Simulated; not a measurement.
```yaml
crystal:
  periodic: [false, false, false]
  atoms:
    - {symbol: F, position_ang: [0.707110, -1.308011, 1.837980]}
    - {symbol: C, position_ang: [0.555474, -0.608528, 0.751170]}
    - {symbol: C, position_ang: [1.028250, -0.321369, -0.183194]}
    - {symbol: O, position_ang: [0.387633, 0.534912, -1.263834]}
    - {symbol: Si, position_ang: [-0.943123, 0.414778, -0.226202]}
    - {symbol: Cl, position_ang: [-1.745936, 1.992567, 0.586687]}
    - {symbol: H, position_ang: [2.271060, -0.500565, -0.726609]}
    - {symbol: H, position_ang: [-2.147654, -0.312578, -0.796135]}
basis:
  gaussian: {orbitals: 6-31G}
hamiltonian: {xc: {name: wB97X-D}, dispersion: d4}
```

```sh
$ dft run in.yaml --threads 4 --pin off --events-out ev --progress --plain --max-ram 10444MiB
```

It prints (some lines left out):

```
Error: YAML parse error: error: line 14 column 19: hamiltonian.xc: no functional is named "wB97X-D"; the names, which are not case-sensitive, are SVWN5, SPW92, PBE, PBE0, PBEsol, revPBE, revPBE0, RPBE, rPW86-PBE, HSE06, wPBEh, LC-wPBE, HISS, HF, BLYP, B3LYP, B3LYP5, BHLYP, CAM-B3LYP, r2SCAN, r2SCANh, r2SCAN0, r2SCAN50, B97, wB97, wB97X, wB97X-V, B97M-V, wB97M-V, B2PLYP, B2GP-PLYP, PBE0-DH, PBE-QIDH
12 | basis:
13 |   gaussian: {orbitals: 6-31G}
14 | hamiltonian: {xc: {name: wB97X-D}, dispersion: d4}
```

In this input the method's name isn't one that the program takes here. The program refused the input.
